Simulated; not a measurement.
Species: the plutonium ion Pu14+. Configuration: [Hg].

Calculated with a radial shooting solver on a logarithmic mesh with Libxc functionals: Dirac Kohn-Sham, PBE, spin-unpolarised, spherical densities, point nucleus.

Energy parts (eV):
| part | energy |
|---|---|
| total | -806569.32 |
| kinetic | 1002743.21 |
| electron-nucleus | -2075801.74 |
| Hartree | 279803.09 |
| exchange-correlation | -13313.88 |

Orbitals (lengths in bohr, moments of r in powers of bohr; r(max) is where P^2 peaks):
| orbital | occ. | eigenvalue (eV) | <r^2> | r(max) |
|---|---|---|---|---|
| 1s1/2 | 2 | -122350.3 | 0.0002456 | 0.007793 |
| 2s1/2 | 2 | -23235.36 | 0.003608 | 0.04692 |
| 2p1/2 | 2 | -22421.05 | 0.002476 | 0.03330 |
| 2p3/2 | 4 | -18156.04 | 0.003640 | 0.04251 |
| 3s1/2 | 2 | -6089.169 | 0.02336 | 0.1326 |
| 3p1/2 | 2 | -5720.647 | 0.02095 | 0.1226 |
| 3p3/2 | 4 | -4732.082 | 0.02705 | 0.1409 |
| 3d3/2 | 4 | -4156.708 | 0.02024 | 0.1082 |
| 3d5/2 | 6 | -3958.772 | 0.02185 | 0.1130 |
| 4s1/2 | 2 | -1750.809 | 0.1077 | 0.2947 |
| 4p1/2 | 2 | -1584.010 | 0.1072 | 0.2906 |
| 4p3/2 | 4 | -1322.882 | 0.1341 | 0.3256 |
| 4d3/2 | 4 | -1059.785 | 0.1326 | 0.3129 |
| 4d5/2 | 6 | -1012.068 | 0.1410 | 0.3229 |
| 4f5/2 | 6 | -666.2824 | 0.1324 | 0.2730 |
| 4f7/2 | 8 | -653.5673 | 0.1364 | 0.2773 |
| 5s1/2 | 2 | -574.4240 | 0.4482 | 0.6069 |
| 5p1/2 | 2 | -507.9876 | 0.4813 | 0.6225 |
| 5p3/2 | 4 | -442.2776 | 0.5925 | 0.6920 |
| 5d3/2 | 4 | -343.4621 | 0.7054 | 0.7373 |
| 5d5/2 | 6 | -333.0132 | 0.7446 | 0.7584 |
| 6s1/2 | 2 | -254.1271 | 1.643 | 1.191 |

The highest occupied level is 6s1/2 at -254.13 eV. The density falls to 0.001 e/bohr^3 at r = 2.27 bohr. Summed over all electrons, <r^2> = 19.47 bohr^2, which gives a Langevin (diamagnetic) susceptibility term of -15.4 x 10^-6 cm^3/mol.

Timing: the run behind this took 0.24 s on one thread (processor not recorded).
